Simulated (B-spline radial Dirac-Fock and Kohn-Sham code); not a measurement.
# Compton profile of Po⁵³⁺

System: the Po⁵³⁺ ion in the configuration [Ar] 3d10 4s2 4p1.

Method: the impulse approximation on configuration-average Dirac-Fock orbitals. Computed with a B-spline atomic structure program. pz is in atomic units of momentum; subshell profiles are per electron, for a selection of subshells; open shells are spread over both j values by their weights.

```csv
pz,J total,J 2p1/2,J 4s1/2,J 4p1/2,J 4p3/2
0,1.103,0.0147,0.109,0.0696,0.0732
0.43,1.099,0.0147,0.108,0.0696,0.0732
0.62,1.096,0.0147,0.106,0.0696,0.0732
0.9,1.088,0.0147,0.103,0.0696,0.0731
1.3,1.073,0.0147,0.0968,0.0694,0.0729
1.9,1.042,0.0147,0.0847,0.0686,0.0719
2.7,0.9908,0.0147,0.0658,0.0660,0.0685
3.9,0.9059,0.0147,0.0396,0.0574,0.0580
5.6,0.7983,0.0147,0.0192,0.0381,0.0358
8.1,0.6765,0.0145,0.0151,0.0142,0.0125
12,0.4955,0.0141,0.00881,0.00694,0.00785
17,0.3034,0.0128,0.00201,0.00459,0.00395
24,0.1584,0.0100,0.00156,0.000842,0.000700
35,0.06559,0.00565,0.000355,0.000434,0.000526
51,0.02403,0.00205,5.59e-05,0.000231,0.000192
73,0.008833,0.000520,4.70e-05,5.97e-05,3.48e-05
110,0.002550,7.95e-05,1.76e-05,8.52e-06,3.14e-06
```

J(0) = 1.103. The 4s1/2 subshell gives the largest part, 20 %.

Mean momentum ⟨p⟩ by subshell (a.u.): 1s1/2 94.4, 2s1/2 33.7, 2p1/2 44.1, 2p3/2 37.2, 3s1/2 17.4, 3p1/2 20.6, 3p3/2 18.6, 3d3/2 22.3, 3d5/2 21.6, 4s1/2 10.9, 4p1/2 12.2, 4p3/2 11.5.
